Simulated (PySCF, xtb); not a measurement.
Al(F)2(OH)(AsH3) (AlAsF2H4O), SMILES [AsH3].[F][Al]([F])[OH] (of its parts, which are bonded in the computed structure), neutral, multiplicity 1.

GFN2-xTB run with xtb 6.7.1 at its own geometry gives an orbital gap of 6.48 eV and a dipole moment of 4.31 D.

Coordinates come from a ωB97X-D3(BJ)/def2-SVP optimisation. The geometry has at least one imaginary mode, so it is a saddle point at that level. The structure was generated by enumeration; whether it is a known compound was not checked. Other conformers were not sampled.

### Question
What does PBE/def2-TZVP run with PySCF give? (Estimate from the structure and the level; the computed values follow.)

### Answer
gap 5.75 eV (levels -7.01 and -1.26 eV), dipole 4.17 D.
